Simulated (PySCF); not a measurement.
**Multinuclear NMR of C8H16N2**

Bonds (- single, = double, # triple, : aromatic): C1=C2, C2-C3, C3-C4, C4-C5, C5-C6, C5-C7, C5-C8, C3=N9, N9-N10. C1 carries H11, H12; C2 carries H13; C4 carries H14, H15; C6 carries H16, H17, H18; C7 carries H19, H20, H21; C8 carries H22, H23, H24; N10 carries H25, H26. Stereochemistry as in C=C/C(CC(C)(C)C)=N/N. H11 is cis to C3; H12 is trans to C3.

Non-relativistic, no solvent model, one computed conformer, equivalent nuclei averaged. GFN2-xTB structure; shieldings: GIAO PBE0/pcSseg-1; PySCF 2.14.

**Question.** What are the $^{15}$N shifts?

**Answer.** 
```tsv
atoms	environment	σ (ppm)	δ (ppm)
N9	imine nitrogen	-122.5	-35.2
N10	nitrogen bonded to O or N	137.5	-274.8
```

Shieldings were converted by a linear fit to measured shifts: $^{15}$N: δ = -148.07 − 0.921σ (rms 6.3 ppm, 71 shifts vs CH3NO2, solution or neat liquid). A few per cent of atoms miss by over 2 rms, more outside the fitted compound classes.

On a 600 MHz spectrometer $^{15}$N resonates near 60.8 MHz, so 1 ppm is 60.8 Hz.

Time and hardware: the PBE0/pcSseg-1 NMR shielding run behind this (26 atoms in its input) took 75 s of wall time on one thread of Arm Neoverse V1, with a peak memory of 1.2 GiB. The host was shared, so the time is rough.
